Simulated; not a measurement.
CH6SiZn, SMILES `[SiH3][CH2][ZnH]`. The species carries charge 0 and has multiplicity 1.

Cartesian coordinates in Å:
```
Si -0.4154 0.7573 -0.9084
C 0.6201 0.1421 0.5067
Zn 0.0853 -1.6113 1.1578
H -0.3366 -0.1821 -2.0636
H -0.0046 2.1037 -1.4011
H -1.8491 0.8486 -0.5090
H 0.5620 0.8511 1.3400
H 1.6701 0.0897 0.1979
H -0.3319 -2.9992 1.6798
```

Question: List the harmonic frequencies (cm⁻¹, unscaled) at PBE0-D4/def2-TZVP. (Best estimate.)

Answer: Computed: 119, 120, 407, 448, 486, 491, 677, 727, 752, 935, 951, 959, 965, 979, 1379, 1908, 2195, 2200, 2202, 3048, 3104.

Question: Is this a minimum?

Answer: Yes, all 21 modes are real.

Question: Give the ideal-gas thermochemistry at 298.15 K and 1 bar (rigid rotor, harmonic oscillator; point group Cs, symmetry number 1).

Answer: Zero-point energy 149.9 kJ/mol; H(298) − E = 167.6 kJ/mol; entropy 320.1 J/(mol·K), of which translation 167.7, rotation 107.4, vibration 45.0; G(298) − E = 72.1 kJ/mol.

Question: And at 400, 500, 600, 800 and 1000 K?

Answer: 
| T (K) | H − E (kJ/mol) | S (J/mol/K) | G − E (kJ/mol) |
| --- | --- | --- | --- |
| 400 | 177.9 | 349.7 | 38.0 |
| 500 | 189.7 | 375.9 | 1.7 |
| 600 | 202.7 | 399.7 | -37.1 |
| 800 | 231.9 | 441.5 | -121.3 |
| 1000 | 264.0 | 477.2 | -213.3 |

Wall times of runs on this molecule (9 atoms): PBE0-D4/def2-TZVP relaxation, 11 s; PBE0-D4/def2-TZVP vibrational analysis, 62 s. They ran on 4 threads of Intel Xeon Platinum 8488C. The hosts were shared, so the times are rough. The program was a development build.
